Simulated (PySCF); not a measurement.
Work out the structure from these simulated measurements.

Formula: C4H12O2Si3.

| Property | Result |
| --- | --- |
| Rotational structure | rotational constants A, B, C: 1.001, 0.618, 0.449 GHz [GFN2-xTB] |
| Dipole | 1.86 D [PBE0/pcSseg-1] |
| NMR, other nuclei | isotropic shieldings of nuclei other than C and H, by class: 266 (1 O), 289 (1 O), 375 (1 Si), 396 (1 Si), 420 (1 Si) ppm [GIAO PBE0/pcSseg-1] |
| 1H NMR | chemical shifts (computed TMS as zero) by class: 5.36 (1 H), 5.21 (1 H), 5.17 (3 H), 4.62 (1 H), 2.05 (3 H), 0.46 (3 H) ppm [GIAO PBE0/pcSseg-1] |
| 13C NMR | chemical shifts (computed TMS as zero) by class: 106.8 (1 C), 86.4 (1 C), 5.5 (1 C), 1.0 (1 C) ppm [GIAO PBE0/pcSseg-1] |

The electronic properties come from PySCF, for the isolated species, density fitting. Levels stand in brackets. One conformer (not necessarily the lowest) at the GFN2-xTB geometry, without solvent, vibrations or thermal averaging. Each NMR value is the plain mean over a class of atoms that symmetry, rotation or inversion makes alike.

Problem. Give a SMILES that accounts for the data.

Solution. Numbering: `[CH3:1][C:2]#[C:3][Si@H:4]([O:5][SiH3:6])[O:7][SiH2:8][CH3:9]`. Its formula, C4H12O2Si3, gives 2 degrees of unsaturation: 0 rings and 2 π bonds in the structure found. 4 carbons fall into 4 classes; from least to most shielded: alkyne carbon [C2] (106.8 ppm), alkyne carbon [C3] (86.4 ppm), propargylic carbon [C1] (5.5 ppm), Si-methyl carbon [C9] (1.0 ppm). Hydrogen classes from least to most shielded: 1 H on an oxygen-bound silicon, Si8 (5.36 ppm), 1 H on an oxygen-bound silicon, Si8 (5.21 ppm), 3 H on an oxygen-bound silicon, Si6 (5.17 ppm), 1 H on an oxygen-bound silicon, Si4 (4.62 ppm), 3 H on a propargylic carbon, C1 (2.05 ppm), 3 H on an Si-methyl carbon, C9 (0.46 ppm, a mean of values up to 0.7 ppm apart in this geometry). The other shieldings belong to: 266 ppm, siloxane oxygen [O7]; 289 ppm, siloxane oxygen [O5]; 375 ppm, oxygen-bound silicon [Si8]; 396 ppm, oxygen-bound silicon [Si6]; 420 ppm, oxygen-bound silicon [Si4]. The optimised geometry has point group C1 and is an asymmetric top. Structure: `CC#C[Si@H](O[SiH3])O[SiH2]C`. Computed isomers that give other values at the same levels: `C#C[SiH2][SiH2][Si@@H](O)OCC` (13C chemical shifts (computed TMS as zero) by class: 106.0 (1 C), 85.9 (1 C), 59.4 (1 C), 20.9 (1 C) ppm); `O=C1OCC[SiH2]C1([SiH3])[SiH3]` (13C chemical shifts (computed TMS as zero) by class: 185.9 (1 C), 67.0 (1 C), 10.8 (1 C), 7.6 (1 C) ppm); `C=C(OC=O)[SiH2]C([SiH3])[SiH3]` (13C chemical shifts (computed TMS as zero) by class: 165.9 (1 C), 162.8 (1 C), 123.0 (1 C), -17.4 (1 C) ppm). The assignments are read from this structure; whether some other isomer fits the data as well wasn't checked. The mirror image fits equally.

Conformer computed: `[CH3:1][C:2]#[C:3][Si@H:4]([O:5][SiH3:6])[O:7][SiH2:8][CH3:9]`: C3–Si4–O5–Si6 -93°, C3–Si4–O7–Si8 77°, Si4–O7–Si8–C9 45°.

Time and hardware: 4 timed runs behind this (PBE0/pcSseg-1 NMR shielding; inputs of 21 atoms) took 99 s to 1.9 min of wall time each, on one thread of Arm Neoverse N1. The hosts were shared with other jobs, which can slow a run.
